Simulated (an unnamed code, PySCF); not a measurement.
**A set of related gas-phase steps**

Each structure stands at its B3LYP-D3(BJ)/def2-SVP stationary point, reached from a drawn start (curvature not checked).

(1), C8H10 (SMILES CCc1ccccc1) (charge 0, multiplicity 1):
```xyz
18

C      2.494    -0.002    -0.545
C      1.599    -0.388     0.641
C      0.133    -0.153     0.362
C     -0.655    -1.150    -0.232
C     -1.998    -0.918    -0.538
C     -2.579     0.321    -0.255
C     -1.805     1.324     0.337
C     -0.463     1.087     0.640
H      2.373     1.063    -0.799
H      3.557    -0.182    -0.320
H      2.231    -0.586    -1.442
H      1.760    -1.450     0.890
H      1.901     0.191     1.530
H     -0.209    -2.124    -0.454
H     -2.596    -1.710    -0.996
H     -3.630     0.504    -0.491
H     -2.251     2.296     0.566
H      0.136     1.876     1.106
```

(2), C16H20 (SMILES CCc1ccccc1.CCc1ccccc1) (charge 0, multiplicity 1):
```xyz
36

C      3.8327     0.3084    -1.6376
C      2.7011     0.0178    -0.6431
C      1.3387     0.3528    -1.2010
C      0.6036    -0.5976    -1.9234
C     -0.6340    -0.2762    -2.4848
C     -1.1605     1.0091    -2.3317
C     -0.4411     1.9654    -1.6103
C      0.7959     1.6368    -1.0516
H      3.8457     1.3733    -1.9199
H      4.8164     0.0566    -1.2093
H      3.7038    -0.2753    -2.5631
H      2.7234    -1.0448    -0.3536
H      2.8641     0.5899     0.2841
H      1.0052    -1.6083    -2.0380
H     -1.1928    -1.0340    -3.0401
H     -2.1309     1.2619    -2.7655
H     -0.8480     2.9711    -1.4774
H      1.3490     2.3867    -0.4793
C     -3.8327    -0.3084     1.6376
C     -2.7011    -0.0178     0.6431
C     -1.3387    -0.3528     1.2010
C     -0.6036     0.5976     1.9234
C      0.6340     0.2762     2.4848
C      1.1605    -1.0091     2.3317
C      0.4411    -1.9654     1.6103
C     -0.7959    -1.6368     1.0516
H     -3.8457    -1.3733     1.9200
H     -4.8164    -0.0566     1.2093
H     -3.7038     0.2753     2.5631
H     -2.7234     1.0448     0.3536
H     -2.8641    -0.5899    -0.2841
H     -1.0052     1.6083     2.0380
H      1.1928     1.0340     3.0401
H      2.1309    -1.2619     2.7655
H      0.8480    -2.9711     1.4774
H     -1.3491    -2.3867     0.4793
```

(3), C16H20 (SMILES CCc1ccccc1.CCc1ccccc1) (charge 0, multiplicity 1):
```xyz
36

C      3.47599     0.62584    -2.52558
C      2.51699     0.13952    -1.43056
C      1.07051     0.43012    -1.75521
C      0.28852    -0.49931    -2.45753
C     -1.03547    -0.21251    -2.80038
C     -1.60245     1.01418    -2.44359
C     -0.83563     1.94895    -1.74209
C      0.48820     1.65807    -1.40476
H      3.38338     1.71336    -2.67474
H      4.52348     0.40474    -2.26542
H      3.25247     0.14030    -3.48874
H      2.64859    -0.94531    -1.28356
H      2.77936     0.61806    -0.47344
H      0.72292    -1.46442    -2.73307
H     -1.62945    -0.95377    -3.34045
H     -2.63953     1.23785    -2.70424
H     -1.27322     2.90626    -1.44913
H      1.08077     2.39316    -0.85303
C      1.40171     0.34268     2.18399
C      0.75010    -1.00768     1.85849
C     -0.75462    -0.96816     1.99230
C     -1.55658    -0.59701     0.90302
C     -2.94385    -0.50474     1.03338
C     -3.55534    -0.78301     2.25914
C     -2.76724    -1.15516     3.35217
C     -1.37934    -1.24536     3.21739
H      1.16567     0.65605     3.21338
H      2.49818     0.29297     2.08524
H      1.02975     1.12543     1.50503
H      1.01687    -1.30087     0.83026
H      1.16064    -1.78352     2.52633
H     -1.08853    -0.38004    -0.05710
H     -3.54704    -0.21503     0.16918
H     -4.64107    -0.71357     2.36249
H     -3.23582    -1.37908     4.31401
H     -0.76902    -1.53892     4.07674
```

(4), C9H12 (SMILES CCc1ccc(C)cc1) (charge 0, multiplicity 1):
```xyz
21

C      3.119    -0.364    -0.518
C      2.321     0.592     0.379
C      0.829     0.373     0.279
C      0.174    -0.545     1.111
C     -1.196    -0.783     0.987
C     -1.964    -0.114     0.022
C     -3.437    -0.394    -0.134
C     -1.308     0.807    -0.808
C      0.061     1.045    -0.683
H      4.203    -0.187    -0.429
H      2.921    -1.414    -0.248
H      2.838    -0.238    -1.576
H      2.641     0.463     1.426
H      2.558     1.633     0.106
H      0.746    -1.078     1.877
H     -1.681    -1.499     1.656
H     -3.895    -0.694     0.821
H     -3.978     0.487    -0.512
H     -3.611    -1.216    -0.851
H     -1.883     1.353    -1.563
H      0.544     1.773    -1.342
```

(5), C18H24 (SMILES CCc1ccc(C)cc1.CCc1ccc(C)cc1) (charge 0, multiplicity 1):
```xyz
42

C      3.6029    -1.4998    -1.5545
C      2.6293    -0.6431    -0.7350
C      1.1851    -1.0126    -0.9720
C      0.5534    -1.9972    -0.2012
C     -0.7709    -2.3645    -0.4424
C     -1.5145    -1.7616    -1.4665
C     -2.9411    -2.1679    -1.7371
C     -0.8830    -0.7754    -2.2372
C      0.4413    -0.4094    -1.9945
H      4.6493    -1.2109    -1.3640
H      3.4928    -2.5676    -1.3063
H      3.4099    -1.3920    -2.6339
H      2.8583    -0.7448     0.3379
H      2.7761     0.4213    -0.9789
H      1.1040    -2.4719     0.6157
H     -1.2416    -3.1268     0.1852
H     -3.4432    -2.5126    -0.8202
H     -3.5266    -1.3331    -2.1519
H     -2.9898    -2.9951    -2.4668
H     -1.4426    -0.2766    -3.0338
H      0.9032     0.3753    -2.6002
C     -3.6029     1.4998     1.5545
C     -2.6293     0.6431     0.7350
C     -1.1851     1.0126     0.9720
C     -0.5534     1.9972     0.2012
C      0.7709     2.3645     0.4424
C      1.5145     1.7616     1.4665
C      2.9411     2.1679     1.7371
C      0.8830     0.7754     2.2372
C     -0.4413     0.4094     1.9945
H     -4.6493     1.2109     1.3640
H     -3.4928     2.5676     1.3063
H     -3.4099     1.3920     2.6339
H     -2.8583     0.7448    -0.3379
H     -2.7761    -0.4213     0.9789
H     -1.1040     2.4719    -0.6157
H      1.2416     3.1268    -0.1852
H      3.4432     2.5126     0.8202
H      3.5266     1.3331     2.1519
H      2.9898     2.9951     2.4668
H      1.4426     0.2766     3.0338
H     -0.9032    -0.3753     2.6002
```

| step | quantity | PBE/def2-TZVPP (kcal/mol) | r2SCAN/def2-TZVPP (kcal/mol) | B3LYP-D3(BJ)/def2-TZVPP (kcal/mol) | PBE0/def2-TZVPP (kcal/mol) | wB97M-V/def2-TZVPP (kcal/mol) |
|---|---|---|---|---|---|---|
| 2 (1) → (2) | reaction energy | 2.03 | -1.46 | -5.21 | 1.89 | -5.20 |
| 2 (1) → (3) | reaction energy | -0.09 | -2.14 | -5.00 | -0.31 | -4.94 |
| 2 (4) → (5) | reaction energy | 2.66 | -1.67 | -6.20 | 2.39 | -6.32 |

Right side less left side. No zero-point or thermal terms. One arrangement of each flexible species, with no search for the lowest. No counterpoise correction.

Programs: unnamed code; PySCF for the D3/D4 terms. All values are computed, each at the level named.

At wB97M-V/def2-TZVPP the steps run from -6.32 (2 (4) → (5)) to -4.94 kcal/mol (2 (1) → (3)); 3 of 3 are downhill as written. B3LYP-D3(BJ)/def2-TZVPP give the same order. No level here is sure enough to rank the others by; between PBE/def2-TZVPP and wB97M-V/def2-TZVPP the widest gap is 8.98 kcal/mol, for 2 (4) → (5).

The steps were written down ahead of the runs, not picked by their results: 3 of 3 stand here.
